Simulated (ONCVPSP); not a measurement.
# Building the ONCV potential for Zr (PBEsol, scalar-relativistic).

zirconium, optimised norm-conserving Vanderbilt (ONCV), made with ONCVPSP 4.0.1 (PBEsol, scalar-relativistic). Core [Kr], reference 4d2 5s2. Waves: 5s: rc 3.20 bohr, ncon 4, nbas 7, qcut 2 1/bohr, 2 projectors, debl 2.3 Ha; p scattering state at 0.38 Ha: rc 3.35 bohr, ncon 4, nbas 8, qcut 2.7 1/bohr, local; 4d: rc 2.65 bohr, ncon 3, nbas 8, qcut 4.8 1/bohr, 2 projectors, debl 1.8 Ha. Local part: the p channel. Core correction: Teter function, fcfact 1.75, rcfact 1.15.

All-electron outer shells of the reference configuration (PBEsol, scalar-relativistic, ld1.x):

```csv
shell,level (eV),outermost node (bohr),outermost maximum (bohr)
4p,-32.43,0.56,1.17
5s,-4.46,1.47,3.15
4d,-3.61,0.58,1.61
```

Problem. Is a potential produced?

Solution. No. ONCVPSP 4.0.1 stopped with "test_data: rc < rc(lloc) for l = 0. Not allowed.": the input breaks a rule of the program: no channel may have a smaller radius than the local channel.

The ONCVPSP run behind this lasted 0.01 s of wall time on one thread (processor not recorded).
